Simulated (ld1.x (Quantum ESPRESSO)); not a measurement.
## Logarithmic derivatives: Cm, PAW

```
Element                 : curium
Generator               : ld1.x (Quantum ESPRESSO) 7.5
Type                    : PAW
Functional              : LDA (PZ)
Relativity              : scalar-relativistic
Frozen core             : [Xe] 4f14 5d10
Valence charge          : 18
Reference configuration : 5f7 6s2 6p6 6d1 7s1.75 7p0 (charge +0.25)
Partial waves           : 6s (bound): rcut 1.95, rcutus 2.35 bohr; 7s (bound): rcut 1.95, rcutus 2.35 bohr; 6p (bound): rcut 2.20, rcutus 2.60 bohr; 7p (bound, empty): rcut 2.20, rcutus 2.60 bohr; 6d (bound): rcut 3.95, rcutus 4.25 bohr; 6d channel at 1.8 Ry: rcut 3.95, rcutus 4.25 bohr; 5f (bound): rcut 1.10, rcutus 1.40 bohr; 5f channel at -0.05 Ry: rcut 1.10, rcutus 1.40 bohr
Local potential         : all-electron potential smoothed inside 1.30 bohr (lloc = -2)
Core correction         : Bessel-smoothed model core inside 0.75 bohr
Augmentation charge     : PSQ, radius 0.80 bohr
```

The phase is arctan(r·u′/u) with u = r·R(r), unwrapped; energies in Ry, scanned from -6 to 5 Ry. A pole is an energy at which the radial function vanishes at the test radius. The pseudo phase is shifted by a multiple of π to meet the all-electron one at the reference energy, and phase errors are pseudo minus all-electron; the curves can meet again beyond the range given. Levels narrower than the energy grid can be missing from the lists of poles. Where the grid stepped over a known ghost or core level, its pole and its step of π were put in at the level’s energy.

```json
{"channel": "s", "radius (bohr)": "4.62", "reference energy (Ry)": "-0.44", "poles, all-electron": "-0.11, 2.55", "poles, pseudo": "-3.50, -0.11, 2.56", "unbroken range about the reference energy with phases within 0.05 rad": "-3.5 to 4.1", "phase error 1 Ry above the reference energy (rad)": "+0.001"}
{"channel": "d", "radius (bohr)": "4.62", "reference energy (Ry)": "-0.26", "poles, all-electron": "-0.12, 1.86", "poles, pseudo": "-0.13, 1.86, 3.45", "unbroken range about the reference energy with phases within 0.05 rad": "below 0.5", "phase error 1 Ry above the reference energy (rad)": "-0.135"}
{"channel": "f", "radius (bohr)": "4.62", "reference energy (Ry)": "-0.62", "poles, all-electron": "-0.61, 1.33, 3.82", "poles, pseudo": "-0.61, 1.33, 3.83", "unbroken range about the reference energy with phases within 0.05 rad": "the whole range", "phase error 1 Ry above the reference energy (rad)": "-0.000"}
```

Note: ghost state, extra bound levels that the all-electron valence spectrum of the same l lacks: s at -47.6 eV (p not tested). A true bound ghost makes a file unfit for plane-wave use. Its overlap operator is not positive definite in a basis up to 400 Ry (lowest eigenvalue p -0.09), so the file is unfit for use: the generalised eigenproblem breaks down once the basis is large enough, and its test numbers describe a broken file.

Phases in the d channel:

| E (Ry) | all-electron | pseudo |
| --- | --- | --- |
| -6.00 | 1.481 | 1.481 |
| -5.74 | 1.479 | 1.479 |
| -5.48 | 1.477 | 1.477 |
| -5.22 | 1.475 | 1.474 |
| -4.96 | 1.472 | 1.472 |
| -4.70 | 1.469 | 1.469 |
| -4.44 | 1.466 | 1.466 |
| -4.18 | 1.463 | 1.463 |
| -3.92 | 1.459 | 1.459 |
| -3.66 | 1.455 | 1.455 |
| -3.40 | 1.450 | 1.450 |
| -3.14 | 1.445 | 1.445 |
| -2.88 | 1.439 | 1.439 |
| -2.62 | 1.433 | 1.432 |
| -2.36 | 1.425 | 1.424 |
| -2.10 | 1.415 | 1.415 |
| -1.84 | 1.403 | 1.403 |
| -1.58 | 1.388 | 1.387 |
| -1.32 | 1.367 | 1.366 |
| -1.06 | 1.337 | 1.335 |
| -0.80 | 1.283 | 1.281 |
| -0.54 | 1.140 | 1.137 |
| -0.28 | -0.853 | -0.853 |
| -0.02 | -1.686 | -1.691 |
| 0.24 | -1.869 | -1.882 |
| 0.50 | -2.191 | -2.239 |
| 0.76 | -3.471 | -3.596 |
| 1.02 | -4.341 | -4.362 |
| 1.28 | -4.551 | -4.556 |
| 1.54 | -4.644 | -4.644 |
| 1.80 | -4.701 | -4.701 |
| 2.06 | -4.746 | -4.747 |
| 2.32 | -4.790 | -4.797 |
| 2.58 | -4.844 | -4.880 |
| 2.84 | -4.930 | -5.248 |
| 3.10 | -5.139 | -7.607 |
| 3.36 | -6.211 | -7.821 |
| 3.62 | -7.417 | -7.902 |
| 3.88 | -7.645 | -7.981 |
| 4.14 | -7.730 | -8.121 |
| 4.40 | -7.777 | -8.720 |
| 4.66 | -7.809 | -10.450 |
| 4.92 | -7.833 | -10.765 |

Timing: the run behind this took 2.3 s on one thread (processor not recorded).
